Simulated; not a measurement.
Reaction (ligand exchange at the Al–C bond): `B[C]1([AlH2])CC1` + `C[SiH2]N` → `C[SiH2][NH][AlH2]` + `BC1CC1`

Program: an electronic-structure code. Geometries: PBE0-D4/def2-TZVP. ΔE: electronic, gas phase. CCSD(T)/CBS adds triple-zeta CCSD(T) − MP2 to the extrapolated MP2 energy (def2 sets, frozen cores). Functionals use def2-TZVPP. B3LYP here is the variant with VWN-RPA as its local correlation; programs differ in this. Each species was taken in one conformer, which may not be the lowest.

| level | ΔE (kJ/mol) | difference from CCSD(T)/CBS |
| --- | --- | --- |
| r2SCAN-D4 | -112.2 | -3.3 |
| B3LYP-D4 | -112.8 | -3.9 |
| r2SCAN | -112.4 | -3.5 |
| SCS-MP2/def2-TZVPP | -112.4 | -3.5 |
| CCSD/def2-TZVPP | -113.2 | -4.3 |
| HF/def2-QZVPP | -121.2 | -12.3 |
| MP2/def2-QZVPP | -108.1 | 0.8 |
| SCS-MP2/def2-QZVPP | -111.2 | -2.3 |
| HF/CBS(def2) | -121.2 | -12.3 |
| CCSD/CBS(def2) | -110.9 | -2.0 |
| CCSD(T)/CBS | -108.9 | 0 |

Largest T1 diagnostic among the species: 0.011.

In def2-TZVPP, CCSD(T) changes the Hartree–Fock value by +9.7 kJ/mol (the triples alone add +2.0 kJ/mol) and MP2 changes it by +11.5 kJ/mol.

CCSD(T)/CBS has its own doubt, a few kJ/mol and more with outer-core shells, so smaller differences from it don't rank the levels.

Wall-clock times of runs on species here (10 to 13 atoms): PBE0-D4/def2-TZVPP single point (4 runs), 2.5 to 3.2 s each on 2 to 4 threads; PBE0-D4/def2-TZVP vibrational analysis (2 runs), 96 s to 2.6 min each on 2 threads. The processor was Arm Neoverse V1 (where recorded). Some hosts were shared, so the times are rough. The program was a development build.
